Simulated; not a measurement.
Species: Pa XLI. Configuration: [Kr] 4d10 4f5.

Calculated with a radial shooting solver on a logarithmic mesh with Libxc functionals: scalar-relativistic Kohn-Sham, BLYP, spin-unpolarised, spherical densities, finite nucleus; Fermi nuclear charge, rms radius 5.6995 fm.

Energy parts (hartree):
part                       energy
total                 -26258.5603
kinetic                30853.9956
electron-nucleus      -63279.9556
Hartree                 6565.8488
exchange-correlation    -398.4491

Orbitals (lengths in bohr, moments of r in powers of bohr; r(max) is where P^2 peaks):
orbital	occ.	eigenvalue (hartree)	<r^4>	r(max)
1s	2	-4208.003	2.077e-07	0.008290
2s	2	-831.4852	0.00002858	0.04913
2p	6	-703.6125	0.00002570	0.04184
3s	2	-252.4092	0.0009897	0.1387
3p	6	-216.6907	0.001160	0.1411
3d	10	-185.3503	0.0008854	0.1152
4s	2	-102.5589	0.01706	0.3027
4p	6	-90.17622	0.02195	0.3201
4d	10	-77.95248	0.02431	0.3182
4f	5	-65.84438	0.02028	0.2670

The highest occupied level is 4f at -1791.7 eV. Summed over all electrons, <r^2> = 3.282 bohr^2, which gives a Langevin (diamagnetic) susceptibility term of -2.6 x 10^-6 cm^3/mol. For comparison, the ionisation energy in NIST's Atomic Spectra Database is 1830 eV (theoretical). In exact Kohn-Sham theory the highest level is minus the ionisation energy, but local and semilocal functionals leave it too shallow, through self-interaction and a potential that decays too fast; potentials with the right tail come closer. The electron density at the nucleus is 6.293e+06 e/bohr^3 (large components only). The density falls to 0.001 e/bohr^3 at r = 0.99 bohr.

Beside tabulated values, note that spin-unpolarised runs miss the spin-polarisation part of the exchange energy of open shells, and scalar-relativistic runs lack spin-orbit coupling.

Timing: the calculation behind this took 0.09 s of wall time on one thread (processor not recorded).
